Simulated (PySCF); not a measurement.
The aim was a calculation of Cl$_{2}$In, doublet, at a GFN2-xTB geometry (such geometries of metal compounds can be far from the true shape) (the spin is typed, not shown lowest) (core potentials on In) with SVWN5/def2-SVP (PySCF).

The PySCF input:
```python
from pyscf import gto, scf, dft

mol = gto.Mole()
mol.atom = '''
In
Cl 1 2.406122
Cl 1 2.406122 2 115.830029
'''
mol.basis = '6-311g**'
mol.charge = 0
mol.spin = 1
mol.verbose = 4
mol.build()

mf = dft.UKS(mol)
mf.xc = 'lda,vwn'
mf.kernel()
```

It wrote (shortened):

```
Traceback (most recent call last):
  File "site-packages/pyscf/gto/basis/__init__.py", line 718, in load
  File "site-packages/pyscf/gto/basis/parse_nwchem.py", line 102, in load
pyscf.lib.exceptions.BasisNotFoundError: Basis set not found for In

During handling of the above exception, another exception occurred:

Traceback (most recent call last):
  File "site-packages/pyscf/gto/basis/__init__.py", line 737, in load
  File "site-packages/basis_set_exchange/api.py", line 246, in get_basis
KeyError: 'Element in (Z=49) not found in basis 6-311g** version 0'

During handling of the above exception, another exception occurred:

Traceback (most recent call last):
  File "input.py", line 13, in <module>
  File "site-packages/pyscf/gto/mole.py", line 2563, in build
  File "site-packages/pyscf/gto/mole.py", line 458, in format_basis
  File "site-packages/pyscf/gto/mole.py", line 493, in converter
  File "site-packages/pyscf/gto/mole.py", line 486, in load
  File "site-packages/pyscf/gto/basis/__init__.py", line 740, in load
pyscf.lib.exceptions.BasisNotFoundError: Basis set not found for In in 6-311g**
```

### Question
Why isn't this the intended calculation, and what should change?

### Answer
6-311G** has no functions for one of the elements. The program stops before any SCF cycle: `pyscf.lib.exceptions.BasisNotFoundError: Basis set not found for In in 6-311g**`. Mend: use a set that covers all elements, such as def2-SVP.
```diff
 '''
-mol.basis = '6-311g**'
+mol.basis = 'def2-svp'
+mol.ecp = {'In': 'def2-svp'}
 mol.charge = 0
```
The mended run converges to -1107.04258 Eh.
